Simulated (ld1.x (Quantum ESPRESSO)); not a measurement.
PBE TM dataset for Sr, scalar-relativistic all-electron reference.

strontium, norm-conserving Troullier–Martins (Kleinman–Bylander form), made with ld1.x (Quantum ESPRESSO) 7.5 (PBE, scalar-relativistic). Core [Ar] 3d10, reference 4s2 4p6 4d0 5s2 5p0. Waves: 4p (bound): rc 2.60 bohr; 4d (bound, empty): rc 3.50 bohr; 4s (bound): rc 2.10 bohr. Local part: the s channel. Core correction: a·sin(br)/r model core, default radius (core density twice the valence density).

Occupied shells without a wave of their own: 5s. They enter only through the test configuration that unscreens the potential, and ld1.x also counts them in the model core charge.

All-electron outer shells of the reference configuration (PBE, scalar-relativistic, ld1.x):

```tsv
shell	level (eV)	outermost node (bohr)	outermost maximum (bohr)
3p	-256.15	0.19	0.43
3d	-128.02	–	0.38
4s	-40.90	0.59	1.19
4p	-22.82	0.61	1.33
5s	-3.53	1.65	3.72
5p	-1.28	1.96	4.83
4d	-1.28	0.65	2.12
```

Question: Does the generator finish with these settings?

Answer: Yes, a potential is produced.

Question: Estimate the cutoffs (Ry, on a coarse ladder) from which the occupation-weighted sum of valence levels, in a spherical-Bessel basis at the reference potential, stays within 10 and 1 mRy of its value at 400 Ry.

Answer: 21 Ry and 40 Ry.

Question: What does a ghost test show?

Answer: No extra level below or beside the all-electron valence levels (p, d, s, f tested).

Question: Which valence shell sets the plane-wave cutoff?

Answer: 4s: its level needs 35 Ry to come within 1 mRy, against 21 Ry for 5s.

Question: Tests: 4s2 4p6 4d0 5s1 5p0; 4s2 4p6 4d0 5s0 5p0; 4s2 4p6 4d0 5s1.5 5p0; 4s2 4p6 4d1 5s0 5p0; 4s2 4p6 4d0 5s1 5p1; 4s2 4p6 4d1 5s1 5p0; 4s2 4p6 4d0 5s0 5p2. Which has the largest error in its energy relative to the reference configuration, and how large is it?

Answer: 4s2 4p6 4d0 5s0 5p0, with -2426 meV (all-electron minus pseudo) on +16.89 eV.

ld1.x takes every shell without a wave as core, so the model core holds the 5s electrons as well and exchange and correlation see them twice. This cancels in the reference configuration, but the file is broken for other ones, and its errors say nothing about a proper core correction.

The run behind this took 1.4 s of wall time on one thread (processor not recorded).
